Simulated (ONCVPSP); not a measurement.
Before and after: ONCV potential for Np (Z = 93)

| Quantity | Value |
| --- | --- |
| Element | Np |
| Generator | ONCVPSP 4.0.1 |
| Type | optimised norm-conserving Vanderbilt (ONCV) |
| Functional | BLYP |
| Relativity | fully relativistic |
| Frozen core | [Xe] 4f14 |
| Valence charge | 25 |
| Reference configuration | 5d10 5f4 6s2 6p6 6d1 7s1.75 7p0.25 |
| Partial waves | 6s+7s: rc 2.40 bohr, ncon 5, nbas 10, qcut 4.4 1/bohr, 2 projectors; 6p+7p: rc 3.50 bohr, ncon 4, nbas 8, qcut 4.9 1/bohr, 2 projectors; 5d+6d: rc 1.25 bohr, ncon 4, nbas 8, qcut 12.7 1/bohr, 2 projectors; 5f: rc 1.60 bohr, ncon 3, nbas 7, qcut 11.7 1/bohr, 3 projectors, debl 1.8 Ha |
| Local potential | polynomial inside 1.10 bohr (lpopt 5, dvloc0 0 Ha) |
| Core correction | none |

Open shells are filled in proportion to 2j + 1.

All-electron outer shells of the reference configuration (BLYP, scalar-relativistic, ld1.x):

```
shell  level (eV)  outermost node (bohr)  outermost maximum (bohr)
   5s     -326.18                   0.37                      0.62
   5p     -217.45                   0.40                      0.69
   5d     -104.74                   0.42                      0.78
   6s      -50.14                   0.76                      1.32
   6p      -24.15                   0.87                      1.58
   7s       -4.42                   1.71                      3.38
   5f       -4.40                   0.43                      1.02
   6d       -2.41                   1.05                      2.35
   7p       -1.21                   2.17                      4.98
```

Change: core [Xe] 4f14 5d10, valence charge 15; reference 5f4 6s2 6p6 6d1.5 7s1.5; waves now 6s+7s: rc 2.35 bohr, ncon 4, nbas 9, qcut 5.3 1/bohr, 2 projectors; 6p: rc 2.75 bohr, ncon 3, nbas 6, qcut 5.6 1/bohr, 2 projectors, debl 1.3 Ha; 6d: rc 3.85 bohr, ncon 4, nbas 8, qcut 4.2 1/bohr, 3 projectors, debl 3.9 Ha; 5f: rc 1.60 bohr, ncon 4, nbas 9, qcut 9.8 1/bohr, 1 projector; local potential polynomial inside 1.25 bohr (lpopt 5, dvloc0 4 Ha).

Cutoffs: the cutoffs (Ha) at which the residual kinetic energy of the hardest occupied pseudo-wave falls to 1 and 0.1 mHa per electron; they do not see the model core or the augmentation charge, which bear on the density cutoff. Errors are all-electron minus pseudo energies relative to the spin-unpolarised reference configuration.

Task: What does the change do?

Result: The potential gets softer (50 Ha and 58 Ha → 40 Ha and 45 Ha); the bound ghosts move from p, s to s; the lowest positive-energy flag moves from none to p3/2 at 41.8 eV; the number of tests with a reliable result goes from 3 to 4; the range in which the f7/2 phases agree narrows (upper end at the end of the scan → 2.6); the range in which the f5/2 phases agree narrows (upper end at the end of the scan → 2.5). The shells moved into the core no longer need plane waves of their own. Several settings change at once here, so the effects cannot be laid on one of them.

| quantity | base | changed |
| --- | --- | --- |
| cutoff, loose | 50 Ha | 40 Ha |
| cutoff, tight | 58 Ha | 45 Ha |
| loose cutoff by channel | s 8.3 Ha, p 6.5 Ha, d 50 Ha, f 47 Ha | s 9.8 Ha, p 8.3 Ha, d 4.9 Ha, f 40 Ha |
| bound ghosts | s, p3/2, p1/2 | s |
| GHOST(+) flags under 300 eV | none | p3/2 at 41.8 eV, p1/2 at 73.3 eV, d5/2 at 150.4 eV, d3/2 at 167.2 eV, d5/2 at 218.8 eV |
| tests with a reliable result | 3 of 4 | 4 of 4 |
| f7/2: phases at 1.62 bohr within 0.05 rad from the reference energy up to (Ha; the scan ends near 5) | to the end of the scan | 2.6 |
| f5/2: phases at 1.62 bohr within 0.05 rad from the reference energy up to (Ha; the scan ends near 5) | to the end of the scan | 2.5 |

 A true bound ghost makes a file unfit for plane-wave use even where its test errors are small: the radial tests pick states by their node count and pass the ghost by.

The phases are scanned on a grid, which can step over a narrow ghost, so a range of agreement may be shorter than given.

Two timed runs behind this needed 12 s of wall time each, on one thread (processor not recorded).
